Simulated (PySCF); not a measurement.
# SiGe2H7OF

SiGe2H7OF is a small molecule, neutral, singlet. The structure, one conformer, was relaxed in the gas phase by PBE0-D3(BJ)/def2-SVP. No frequency run checks that it is a minimum.

SMILES: F[SiH]([GeH3])[O][GeH3]

Coordinates in Å:
```
Si1     0.148    1.202    0.360
Ge2    -1.977    0.275    0.894
O3      0.896    0.326   -0.809
Ge4     1.563   -1.324   -0.975
F5      1.047    1.151    1.720
H6      0.095    2.621   -0.083
H7     -2.909    0.362   -0.330
H8     -1.830   -1.211    1.276
H9     -2.646    1.013    2.068
H10     0.770   -2.261   -0.046
H11     3.047   -1.271   -0.586
H12     1.372   -1.697   -2.451
```

Shieldings: GIAO PBE0/pcSseg-1. Shifts are against computed references at the same level: H TMS (σ 31.27 ppm), Si TMS (σ 352.0 ppm). Core levels by delta-SCF with SCAN, pcX-2 on the ionised atom and pcseg-1 elsewhere, spin-free X2C (2p3/2 is the spin-free 2p value less a third of a first-order spin-orbit splitting); from the vacuum level, for chosen atoms.

Q: Give the NMR and core-level values of the distinct atoms.

A: 
```
      atoms               bonded to  σ (ppm)  δ (ppm)  core level (eV)
        Si1  1 F + 1 Ge + 1 O + 1 H    345.1      6.9     2p3/2 107.99
        Ge2              1 Si + 3 H   1702.6        -                -
         O3             1 Ge + 1 Si    281.0        -        1s 537.64
        Ge4               1 O + 3 H   1413.5        -                -
         F5                    1 Si    320.2        -        1s 692.01
         H6                    1 Si    25.58     5.69                -
   H7 H8 H9                    1 Ge    27.88     3.38                -
H10 H11 H12                    1 Ge    25.99     5.27                -
```

Values are those of this one static structure, with the three H of a rotating XH3 group averaged; atoms that internal rotation interchanges would show their mean in an NMR spectrum.

Q: By CAM-B3LYP/def2-SVPD (TDDFT singlets, Tamm-Dancoff triplets, ionisation by delta-SCF), where does absorption start, and what does vertical ionisation take?

A: The lowest singlet lies at 6.57 eV (f 0.011), the strongest of the first 6 at 7.90 eV (f 0.275), the lowest triplet at 6.01 eV; vertical ionisation takes 9.96 eV.

Shieldings and excitations lack spin-orbit coupling, which matters at and next to atoms heavier than Zn.

Timing: 3 timed runs behind this (inputs of 12 atoms) took 19 to 65 s of wall time each, on one thread of AMD EPYC 7R43. Of these: PBE0/pcSseg-1 NMR shielding, 25 s; TDDFT CAM-B3LYP/def2-SVPD, 65 s. Each time covers all that its run computed. The hosts were shared with other jobs, which can slow a run.
